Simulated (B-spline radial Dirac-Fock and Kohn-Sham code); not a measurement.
**Core and valence levels of Np⁸⁴⁺**

System: neptunium as Np⁸⁴⁺, 1s2 2s2 2p5; nuclear rms radius 5.7436 fm (A = 237).

The computed values come from an atomic code on a B-spline grid: Dirac-Fock ΔSCF + Breit + QED. Correlation and solid-state effects are left out. Energies are counted from the vacuum level.

All terms are in eV, carry their sign (relaxation lowers the binding energy) and add up to the binding energy; ⟨r⟩ is the mean radius of the orbital in the initial state.

| subshell | −ε (Koopmans) | relaxation | Gaunt | retardation | QED | binding energy | ⟨r⟩ (bohr) |
| --- | --- | --- | --- | --- | --- | --- | --- |
| K (1s) | 128945.8 | -24.91 | -495.92 | 37.99 | -268.33 | 128194.6 | 0.013 |
| L1 (2s) | 31216.0 | -2.76 | -59.09 | 3.91 | -46.96 | 31111.1 | 0.055 |
| L2,3 (2p) | 27781.6 | -3.28 | -73.83 | 13.46 | -6.51 | 27711.4 | 0.054 |

For the deepest level, K (1s), the Breit terms make up -0.357 % of the binding energy, QED -0.209 % and orbital relaxation -0.019 %.

Going to the tabulated ground configuration of the next ion removes an electron from L2,3 (2p), computed at 27711.4 eV. NIST lists 26300 ± 200 eV as the ionisation energy of this species (theoretical), -1411.45 eV from the computed value. Where a p, d or f shell is open in either ion the computed value averages over both j values and all terms, while the table refers to the lowest levels; that difference holds spin-orbit splitting (largest in heavy or highly charged ions), term energies where several electrons share open shells, and correlation, and it can reach 10 % or more.
